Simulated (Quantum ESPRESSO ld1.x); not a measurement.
The numbers below are computed, except where a source is named.
Q: The aim is neutral polonium in [Hg] 6p4. This ld1.x (Quantum ESPRESSO 7.5) run was made with `OMP_NUM_THREADS=1 ld1.x < ld1.in > ld1.out`. Can the result be used? Name any fault.

```
 &input
    zed=84.0,
    iswitch=1,
    rel=0,
    dft='BLYP',
    config='[Hg] 6p4',
    verbosity='high',
    xmin=-2.0,
    prefix='ld1',
    max_out_wfc=37,
    file_charge='ld1.rho',
 /
```

Output (excerpt):

```
     Program LD1 v.7.5 starts

     Message from routine scf:
     warning: at least one error in KS equations
     --------------------------- All-electron run ----------------------------

     atomic number is 84.00
     dft =BLYP   lsd =0 sic =0 latt =0  beta=0.20 tr2=1.0E-14
     Exchange-correlation= BLYP
                           (   1   3   1   3   0   0   0)
     mesh =1381 r(mesh) = 100.40211 a.u. xmin = -2.00 dx = 0.00800
     1 Ry =  13.60569312 eV

     n l     nl                  e(Ry)          e(Ha)          e(eV)
     1 0     1S 1( 2.00)   -6106.598994635   -3053.299497318 -83084.5119462
     2 0     2S 1( 2.00)   -1035.169955207    -517.584977604 -14084.2047407
     2 1     2P 1( 6.00)    -997.898567658    -498.949283829 -13577.1016794
     3 0     3S 1( 2.00)    -249.683858344    -124.841929172  -3397.1219544
     3 1     3P 1( 6.00)    -231.840534699    -115.920267349  -3154.3511686
     4 0     4S 1( 2.00)     -56.902670718     -28.451335359   -774.2002757
     4 1     4P 1( 6.00)     -48.986239607     -24.493119804   -666.4917433
     3 2     3D 1(10.00)    -198.517139079     -99.258569540  -2700.9632740
     5 0     5S 1( 2.00)     -10.038036698      -5.019018349   -136.5744469
     5 1     5P 1( 6.00)      -7.289400525      -3.644700263    -99.1773466
     4 2     4D 1(10.00)     -34.333876320     -17.166938160   -467.1361849
     6 0     6S 1( 2.00)      -0.959488060      -0.479744030    -13.0545001
     5 2     5D 1(10.00)      -2.748041589      -1.374020794    -37.3890105
     4 3     4F 1(14.00)     -14.367790358      -7.183895179   -195.4837465
     6 1     6P 1( 4.00)      -0.411631463      -0.205815732     -5.6005314

     final scf error:  7.8E-15 reached in  64 iterations

     Etot =  -41362.415405 Ry,  -20681.207703 Ha, -562764.330828 eV

     Ekin =   41356.043249 Ry,   20678.021624 Ha,  562677.633222 eV
     Encl =  -98364.702184 Ry,  -49182.351092 Ha,-1338319.952055 eV
     Eh   =   16401.856396 Ry,    8200.928198 Ha,  223158.624774 eV
     Exc  =    -755.612866 Ry,    -377.806433 Ha,  -10280.636770 eV
```

A: No (not converged). The line at issue: xmin=-2.0. The mesh starts too far from the nucleus; the cycle ends with warnings and the numbers are not to be used. The sound input gives -20681.118 hartree.

Cost: of two timed runs behind this, the shorter took 0.65 s of wall time and the longer 0.7 s, on one thread of Intel Xeon at 2.6 GHz. The hosts were shared, so the times are rough.
